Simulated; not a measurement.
Reactions of C6H5F3Hf (`[F][Hf]([F])([F])[c]1ccccc1`).

Calculated with an electronic-structure code (gas phase, PBE0-D4/def2-TZVP geometries, no zero-point term in ΔE). CBS: MP2 limit from def2 TZ/QZ plus the TZ coupled-cluster correction, frozen cores. This one scheme is used for every species. Functionals use def2-TZVPP. Elements past krypton have def2 core potentials. For Hf, I outer-core shells are correlated without core-valence functions, which leaves a few kJ/mol of doubt a bond. Each species was taken in one conformer, which may not be the lowest. Close contacts that the SMILES don't draw, and that count in the energies: H···Hf 2.70 Å in `C[S][Hf]([F])([F])[F]`.

| reaction | MP2/CBS(def2) (kcal/mol) | B2PLYP (kcal/mol) | CCSD(T)/CBS(def2) (kcal/mol) |
| --- | --- | --- | --- |
| `[F][Hf]([F])([F])[c]1ccccc1` + CH₃SH → `C[S][Hf]([F])([F])[F]` + `c1ccccc1` | -29.1 | -28.8 | -28.7 |
| `[F][Hf]([F])([F])[c]1ccccc1` + `CNC` → `C[N](C)[Hf]([F])([F])[F]` + `c1ccccc1` | -25.4 | -25.5 | -25.0 |
| `[F][Hf]([F])([F])[c]1ccccc1` + H₂O → `[OH][Hf]([F])([F])[F]` + `c1ccccc1` | -39.4 | -42.1 | -39.6 |
| `[F][Hf]([F])([F])[c]1ccccc1` + `CSCN` → `C[S][Hf]([F])([F])[F]` + `NCc1ccccc1` | -29.6 | -28.7 | -29.1 |
| `[F][Hf]([F])([F])[c]1ccccc1` + HCl → `[F][Hf]([F])([Cl])[c]1ccccc1` + H–F | 1.7 | 5.4 | 3.1 |
| `[F][Hf]([F])([F])[c]1ccccc1` + `CCNC` → `CC[N](C)[Hf]([F])([F])[F]` + `c1ccccc1` | -25.2 | -24.8 | -24.7 |
| `[F][Hf]([F])([F])[c]1ccccc1` + Cl₂ → `[F][Hf]([F])([F])[Cl]` + `Clc1ccccc1` | -76.9 | -75.0 | -73.6 |
| `[F][Hf]([F])([F])[c]1ccccc1` + `CCN(C)C` → `CC[N](C)[Hf]([F])([F])[F]` + `Cc1ccccc1` | -32.4 | -31.9 | -31.4 |
| `[F][Hf]([F])([F])[c]1ccccc1` + HI → `[F][Hf]([F])([F])[I]` + `c1ccccc1` | -44.9 | -44.1 | -43.3 |
| `[F][Hf]([F])([F])[c]1ccccc1` + `CNB(F)F` → `C[NH][Hf]([F])([F])[F]` + `FB(F)c1ccccc1` | -1.5 | -1.9 | -1.7 |

Largest T1 diagnostic: 0.016, for `[OH][Hf]([F])([F])[F]`.

Wall times of runs on species here (2 to 17 atoms): PBE0-D4/def2-TZVPP single point (25 runs), 0.15 to 9 s each on 2 to 4 threads, plus one NVIDIA H100 GPU for 8 of the runs; PBE0-D4/def2-TZVP vibrational analysis (22 runs), 0.8 s to 4.2 min each on 2 to 4 threads, plus one NVIDIA H100 GPU for 8 of the runs. They ran on various AMD EPYC, Arm Neoverse and Intel Xeon processors (where recorded). Some hosts and some GPUs were shared, and the program was a development build.
